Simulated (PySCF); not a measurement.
Species: C₂H₆Cl₂Si₂.
SMILES: `Cl/C=C/[SiH2][SiH2]Cl`

Torsions of this conformer, `[Cl:1]/[CH:2]=[CH:3]/[SiH2:4][SiH2:5][Cl:6]`: C2–C3–Si4–Si5 0°, C3–Si4–Si5–Cl6 179°.

The closed-shell ground state was solved at several levels (PySCF, density fitting, gas phase, non-relativistic). Isolated species at its PBE0-D3(BJ)/def2-SVP geometry (one conformer only).

| level | basis functions | HOMO (eV) | LUMO (eV) | gap (eV) | dipole (D) |
| --- | --- | --- | --- | --- | --- |
| B97-2/pcSseg-1 | 160 | -7.69 | -1.10 | 6.59 | 0.96 |
| PBE0/pcSseg-2 | 328 | -7.89 | -1.10 | 6.79 | 0.88 |
| wB97X-D/pcSseg-1 | 160 | -9.77 | 0.71 | 10.48 | 0.94 |
| OPBE/pcSseg-1 | 160 | -6.75 | -1.90 | 4.85 | 0.96 |
| KT2/pcSseg-1 | 160 | -6.78 | -1.96 | 4.82 | 0.92 |

Task: What might B97-D/pcSseg-1 (160 basis functions) give for the same quantities?

Result: HOMO -6.71 eV, LUMO -1.88 eV, gap 4.83 eV, dipole 0.98 D.

Task: How far do the dipole and the HOMO energy spread over the levels?

Result: The dipole runs from 0.88 to 0.98 D (mean 0.94 D) and the HOMO from -9.77 to -6.71 eV.

Run times: 6 timed runs behind this (inputs of 12 atoms) needed 19 to 90 s of wall time each (median 21 s), on one thread of Arm Neoverse N1 or Arm Neoverse V2. Among them: B97-D/pcSseg-1 NMR shielding, 19 s; PBE0/pcSseg-2 NMR shielding, 90 s. This isn't a like-for-like benchmark. The hosts were shared with other jobs.
